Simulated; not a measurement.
`C[CH2][AlH][I]` + H₂ → `[CH3][AlH][I]` + CH₄  (hydrogenolysis of a C–C bond)

Program: an electronic-structure code. Geometries: PBE0-D4/def2-TZVP. ΔE: electronic, gas phase. CCSD(T)/CBS is the MP2 limit (def2-TZVPP, def2-QZVPP) plus CCSD(T) − MP2 in def2-TZVPP, frozen cores. This one scheme is used for every species. Functionals use def2-TZVPP. B3LYP here is the variant with VWN-RPA as its local correlation; programs differ in this. Elements past krypton have def2 core potentials. For I outer-core shells are correlated without core-valence functions, which leaves a few kJ/mol of doubt a bond. One conformer a species, not always the lowest.

| level | ΔE (kJ/mol) |
| --- | --- |
| r2SCAN-D4 | -86.2 |
| B3LYP-D4 | -86.0 |
| HF/def2-QZVPP | -103.5 |
| MP2/def2-QZVPP | -80.2 |

(1) What does CCSD(T)/CBS give? (Estimate.)

Largest T1 diagnostic among the species: 0.008.

Results:

(1) Computed: -82.8 kJ/mol. The listed levels differ from it by -3.4, -3.2, -20.7, 2.6 kJ/mol.

In def2-TZVPP, CCSD(T) changes the Hartree–Fock value by +19.5 kJ/mol (the triples alone add +3.7 kJ/mol) and MP2 changes it by +22.6 kJ/mol. The D4 term adds +9.4 kJ/mol with B3LYP and +5.2 kJ/mol with PBE0; it sums over pairs of atoms, weighted by their polarisabilities, and B3LYP, whose exchange is more repulsive, gets the larger term.

CCSD(T)/CBS has its own doubt, a few kJ/mol and more with outer-core shells, so smaller differences from it don't rank the levels.

Wall times of runs on species here (2 to 10 atoms): PBE0-D4/def2-TZVPP single point (4 runs), 0.05 to 3.2 s each; B3LYP-D4/def2-TZVPP single point (4 runs), 0.1 to 4.7 s each; PBE0-D4/def2-TZVP relaxation (4 runs), 0.15 to 20 s each; CCSD(T)/def2-TZVPP single point (4 runs), 0.1 s to 3 min each. They ran on 2 to 4 threads of Arm Neoverse V1 (where recorded). Some hosts were shared, so the times are rough. The program was a development build.
